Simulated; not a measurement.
C3H7BTe, SMILES `CCB1C[Te]1`, relaxed with RKS PBE-D4/def2-SVP from a rough embedded geometry. The force threshold is 0.03 eV/Å; the program also tests the step.

Charge 0, multiplicity 1. Te: def2 effective core potential.

Start:

```xyz
12

C     0.163   -1.553    0.473
C    -0.931   -0.647    0.080
B    -0.410    0.827   -0.026
C     0.573    1.894   -0.789
Te    0.512    2.705    1.056
H     0.586   -1.254    1.537
H     1.019   -1.542   -0.219
H    -0.208   -2.566    0.613
H    -1.716   -0.660    0.804
H    -1.296   -0.972   -0.921
H     1.581    1.332   -1.019
H     0.127    2.436   -1.589
```

```csv
step,energy (eV),largest force (eV/Å),largest move (Å)
1,-11184.7946,3.816,0.000
2,-11185.8570,1.538,0.195
3,-11186.0230,0.701,0.153
4,-11186.0473,0.209,0.085
5 (rejected),-11186.0201,0.502,0.200
6,-11186.0604,0.021,0.083
```

End:

```xyz
12

C     0.180   -1.589    0.531
C    -0.896   -0.558    0.112
B    -0.241    0.851   -0.014
C     0.594    1.765   -0.919
Te    0.246    2.556    1.187
H     0.610   -1.340    1.522
H     1.019   -1.622   -0.194
H    -0.248   -2.611    0.593
H    -1.719   -0.555    0.856
H    -1.332   -0.859   -0.866
H     1.660    1.557   -1.121
H     0.127    2.405   -1.689
```

Run time 9.5 s (4 threads of an Arm Neoverse V2 on a shared host); peak host memory 0.11 GiB.
